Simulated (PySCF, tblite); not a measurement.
Isomers of C7H6F2, one GFN2-xTB conformer each. Single-point energies are computed at PBE0/pcSseg-1 (PySCF, gas phase, no added dispersion term), electronic only.

Task: Rank them by PBE0/pcSseg-1 energy, lowest first (kcal/mol).
A. `[CH:1]#[C:2][CH2:3][C:4](=[CH2:5])[CH:6]=[C:7]([F:8])[F:9]` with C2–C3–C4–C5 0°, C3–C4–C6–C7 0°
B. `F/C=C(/F)C#CC1CC1`

Result: A (0.0), B (7.3).

As drawn, the lower has two fluorines on one carbon, which the higher lacks; the higher has a three-membered ring, which the lower lacks. GFN2-xTB itself gives, in the same order: 4.1, 0.0. GFN2-xTB puts F/C=C(/F)C#CC1CC1 lowest instead.

Task: Which frontier levels, dipoles and rotational constants go with these structures?

Result: 
```tsv
SMILES	HOMO (eV, PBE0/pcSseg-1)	LUMO (eV)	dipole (D)	A, B, C (MHz)
C#CCC(=C)C=C(F)F	-6.89	-0.79	0.91	3863, 832.8, 688.0
F/C=C(/F)C#CC1CC1	-6.62	-0.74	1.95	3009, 760.6, 637.4
```

Task: What happens when harmonic zero-point energies from GFN2-xTB frequencies are added?

Result: 
| SMILES | ZPE (kcal/mol) | electronic (kcal/mol) | with ZPE (kcal/mol) |
| --- | --- | --- | --- |
| C#CCC(=C)C=C(F)F | 65.5 | 0.0 | 0.0 |
| F/C=C(/F)C#CC1CC1 | 66.7 | 7.3 | 8.4 |

The zero-point energies span 1.2 kcal/mol. The order is unchanged.

Task: As an exercise, what shares would exp(−E/RT) give at 1000 K from these electronic energies alone (no entropy, no degeneracies)?

Result: RT = 1.987 kcal/mol: C#CCC(=C)C=C(F)F 97.5 %, F/C=C(/F)C#CC1CC1 2.5 %.

Wall times with 15 atoms in the input: PBE0/pcSseg-1 NMR shielding in PySCF (2 runs), 49 to 56 s each. They ran on one thread of Arm Neoverse N1. Each time covers all that its run computed. The hosts were shared, so the times are rough.
